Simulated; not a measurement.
All-electron atom: Np in [Rn] 5f5 6d1 7s1 (not the ground configuration). Calculated with a radial shooting solver on a logarithmic mesh with Libxc functionals: non-relativistic Kohn-Sham, PBE, spin-polarised, spherical densities, point nucleus; open shells are filled with parallel spins first (spin-orbit coupling, left out, can overturn this in heavy ions); relativity is left out, which matters for an element this heavy.

Normalised radial functions P(r) = r R(r), r in bohr:

```
   r/bohr * 6s up, o 6p up, + 5f up (the largest magnitude, 0.915, reaches the edge; | marks zero, & curves that meet)
 0.002343                             & *
 0.003253                             & *
 0.004516                             &  *
 0.006268                             +o *
 0.008702                             +o *
  0.01208                             + o*
  0.01677                             +* o
  0.02328                            *+   o
  0.03232                         *   +    o
  0.04486                        *    |+  o
  0.06227                          *  |o+
  0.08645                         o   | * +
     0.12                       o     |      &
   0.1666                           o |   *       +
   0.2313                      *      |      o      +
    0.321                    *        |       o +
   0.4457                         o+  |    *
   0.6137            +   o            |              *
    0.852  +                      o   | *
    1.183   +    *                    |              o
    1.642  *       +                  |                        o
    2.279            *     +          |                   o
    3.164                       *+    |        o
    4.392                           +*|  o
    6.097                             &
    8.464                             &
    11.75                             &
    16.31                             &
```

6s up: eigenvalue -33.241 eV, 5 radial nodes at r = 0.0206, 0.0762, 0.187, 0.404, 0.872 bohr, <r> = 1.68 bohr, 90 % of the charge inside 2.40 bohr. 6p up: eigenvalue -19.583 eV, 4 radial nodes at r = 0.0650, 0.179, 0.407, 0.917 bohr, <r> = 1.92 bohr, 90 % of the charge inside 2.78 bohr. 5f up: eigenvalue -6.440 eV, 1 radial node at r = 0.420 bohr, <r> = 1.31 bohr, 90 % of the charge inside 2.11 bohr.

Cost: the calculation behind this took 0.33 s of wall time on one thread (processor not recorded).
